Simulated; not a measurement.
Reactions of C2H8B2O, SMILES `CBBOC`.

Isolated molecules relaxed with PBE0-D4/def2-TZVP; ΔE leaves out vibrations. CCSD(T)/CBS adds triple-zeta CCSD(T) − MP2 to the extrapolated MP2 energy (def2 sets, frozen cores). This one scheme is used for every species. Each species was taken in one conformer, which may not be the lowest.

(1) Order these by ΔE at CCSD(T)/CBS, lowest first. (Estimate.)
A. `CBBOC` + `NB(F)[SiH3]` → `CNB(F)[SiH3]` + `CBBO`
B. `CBBOC` + CH₄ → `CBBC` + CH₃OH
C. `CBBOC` + `[SiH3][Al]1[CH2][SiH2]1` → `C[SiH2][Al]1[CH2][SiH2]1` + `CBBO`
D. `CBBOC` + `O[SiH2]F` → `CBO[SiH2]F` + `BOC`
E. `CBBOC` + `CF` → `CBCF` + `BOC`
F. `CBBOC` + H₂O → `COBO` + `BC`
G. `CBBOC` + `O=C(O)O` → `CBOC(=O)O` + `BOC`

Largest T1 diagnostic: 0.014, for `CBOC(=O)O`.

Answers

(1) D (-169.2 kJ/mol), F (-158.7 kJ/mol), G (-148.0 kJ/mol), C (-86.4 kJ/mol), E (-33.1 kJ/mol), A (-14.8 kJ/mol), B (+134.2 kJ/mol).

Wall times of runs on species here: PBE0-D4/def2-TZVP vibrational analysis (15 runs), 0.8 s to 4.2 min each. They ran on 2 to 4 threads of various Arm Neoverse and Intel Xeon processors (where recorded). Some shared hosts; development build.
